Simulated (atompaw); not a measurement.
# What the settings do to the PAW (atompaw) potential of Ta (Z = 73)

Base potential:

```json
{
 "Element": "Ta (Z = 73)",
 "Generator": "atompaw 4.2.0.5",
 "Type": "PAW",
 "Functional": "LDA (PW92)",
 "Relativity": "scalar-relativistic",
 "Frozen core": "[Xe] 4f14",
 "Valence charge": "5",
 "Reference configuration": "5d3 6s2 6p0",
 "Partial waves": "6s (bound): rc 2.35 bohr; 6s channel at 0.05 Ry: rc 2.35 bohr; 6p (bound, empty): rc 3.00 bohr; 6p channel at 0.3 Ry: rc 3.00 bohr; 5d (bound): rc 2.70 bohr; 5d channel at 2.95 Ry: rc 3.00 bohr",
 "Local potential": "vpsmatchnc scheme with l = 3 at 0 Ry, radius 2.45 bohr",
 "Core correction": "smooth core density matched at 2.05 bohr",
 "Augmentation charge": "sinc compensation charge, radius 2.50 bohr; PAW radius 3.00 bohr; waves and projectors: custom rrkj vanderbiltortho"
}
```

Cutoffs, loose and tight: the cutoffs (Ry, on a coarse ladder) from which the occupation-weighted sum of valence levels, in a spherical-Bessel basis at the reference potential, stays within 10 and 1 mRy of its value at 400 Ry. They see the waves, projectors and local potential, not the compensation charge or the core. A dash means not determined.

A true bound ghost makes a file unfit for plane-wave use even where its test errors are small: the radial tests pick states by their node count and pass the ghost by.

| change | outcome | cutoff, loose | cutoff, tight | bound ghosts |
| --- | --- | --- | --- | --- |
| base | generated | 12 Ry | 18 Ry | p, s |
| wave 6p channel at 0.3 Ry: rc 3.00 bohr becomes 6p channel at -0.18 Ry: rc 3.00 bohr | generated | 12 Ry | 18 Ry | s, p |
| wave 6p channel at 0.3 Ry: rc 3.00 bohr becomes 6p channel at -0.08 Ry: rc 3.00 bohr | generated | 12 Ry | 18 Ry | s, p |
| wave 6p channel at 0.3 Ry: rc 3.00 bohr becomes 6p channel at 0.1 Ry: rc 3.00 bohr | generated | 12 Ry | 18 Ry | s, p |
| wave 6p channel at 0.3 Ry: rc 3.00 bohr becomes 6p channel at 0.51 Ry: rc 3.00 bohr | generated | 12 Ry | 18 Ry | p, s |
| wave 6p channel at 0.3 Ry: rc 3.00 bohr becomes 6p channel at 1.27 Ry: rc 3.00 bohr | generated | 12 Ry | 18 Ry | p, s |
| wave 6p channel at 0.3 Ry: rc 3.00 bohr becomes 6p channel at 2.6 Ry: rc 3.00 bohr | generated | 12 Ry | 18 Ry | p, s |
| wave 6p channel at 0.3 Ry: rc 3.00 bohr becomes 6p channel at 4.39 Ry: rc 3.00 bohr | generated | 12 Ry | 18 Ry | p, s |

What comes out with this change to the base: wave 6p channel at 0.3 Ry: rc 3.00 bohr becomes 6p channel at 7.15 Ry: rc 3.00 bohr?

outcome: failed: atompaw: The overlap operator has at least one negative eigenvalue!. Cause: the overlap operator built from these waves and projectors is not positive definite.

Timing: 9 timed runs behind this (1 unconverged or failed) lasted 29 to 34 s of wall time each (median 32 s), on one thread (processor not recorded).
